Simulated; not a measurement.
All-electron atom: the xenon ion Xe2+ in [Kr] 4d10 5s2 5p4.

Method: scalar-relativistic Kohn-Sham, HCTH/407, spin-polarised, spherical densities, point nucleus; open shells are filled with parallel spins first (spin-orbit coupling, left out, can overturn this in heavy ions); computed with a radial shooting solver on a logarithmic mesh with Libxc functionals.

Energy parts (Ry):
| part | energy |
|---|---|
| total | -14901.34499 |
| kinetic | 15669.05844 |
| electron-nucleus | -35982.90616 |
| Hartree | 5794.00893 |
| exchange-correlation | -381.50621 |

Orbitals (lengths in bohr, moments of r in powers of bohr; r(max) is where P^2 peaks):
[
 {"orbital": "1s up", "occ.": "1", "eigenvalue (Ry)": "-2527.304", "r(max)": "0.01716"},
 {"orbital": "1s down", "occ.": "1", "eigenvalue (Ry)": "-2527.297", "r(max)": "0.01716"},
 {"orbital": "2s up", "occ.": "1", "eigenvalue (Ry)": "-395.2151", "r(max)": "0.09698"},
 {"orbital": "2s down", "occ.": "1", "eigenvalue (Ry)": "-395.2112", "r(max)": "0.09699"},
 {"orbital": "2p up", "occ.": "3", "eigenvalue (Ry)": "-354.9943", "r(max)": "0.07779"},
 {"orbital": "2p down", "occ.": "3", "eigenvalue (Ry)": "-354.9877", "r(max)": "0.07779"},
 {"orbital": "3s up", "occ.": "1", "eigenvalue (Ry)": "-82.22951", "r(max)": "0.2789"},
 {"orbital": "3s down", "occ.": "1", "eigenvalue (Ry)": "-82.22341", "r(max)": "0.2789"},
 {"orbital": "3p up", "occ.": "3", "eigenvalue (Ry)": "-69.22488", "r(max)": "0.2727"},
 {"orbital": "3p down", "occ.": "3", "eigenvalue (Ry)": "-69.21782", "r(max)": "0.2727"},
 {"orbital": "3d up", "occ.": "5", "eigenvalue (Ry)": "-49.93403", "r(max)": "0.2255"},
 {"orbital": "3d down", "occ.": "5", "eigenvalue (Ry)": "-49.92718", "r(max)": "0.2255"},
 {"orbital": "4s up", "occ.": "1", "eigenvalue (Ry)": "-16.18484", "r(max)": "0.6605"},
 {"orbital": "4s down", "occ.": "1", "eigenvalue (Ry)": "-16.17290", "r(max)": "0.6607"},
 {"orbital": "4p up", "occ.": "3", "eigenvalue (Ry)": "-12.05615", "r(max)": "0.6924"},
 {"orbital": "4p down", "occ.": "3", "eigenvalue (Ry)": "-12.04434", "r(max)": "0.6926"},
 {"orbital": "4d up", "occ.": "5", "eigenvalue (Ry)": "-6.02699", "r(max)": "0.7457"},
 {"orbital": "4d down", "occ.": "5", "eigenvalue (Ry)": "-6.00714", "r(max)": "0.7459"},
 {"orbital": "5s up", "occ.": "1", "eigenvalue (Ry)": "-2.97608", "r(max)": "1.601"},
 {"orbital": "5s down", "occ.": "1", "eigenvalue (Ry)": "-2.82495", "r(max)": "1.587"},
 {"orbital": "5p up", "occ.": "3", "eigenvalue (Ry)": "-2.03909", "r(max)": "1.827"},
 {"orbital": "5p down", "occ.": "1", "eigenvalue (Ry)": "-1.89046", "r(max)": "1.825"}
]

The highest occupied level is 5p down at -25.721 eV. The density falls to 0.001 e/bohr^3 at r = 3.86 bohr. For comparison, the ionisation energy in NIST's Atomic Spectra Database is 31.05 eV (semi-empirical). In exact Kohn-Sham theory the highest level is minus the ionisation energy, but local and semilocal functionals leave it too shallow, through self-interaction and a potential that decays too fast; potentials with the right tail come closer.

Time and hardware: the calculation behind this took 0.32 s on one thread (processor not recorded).
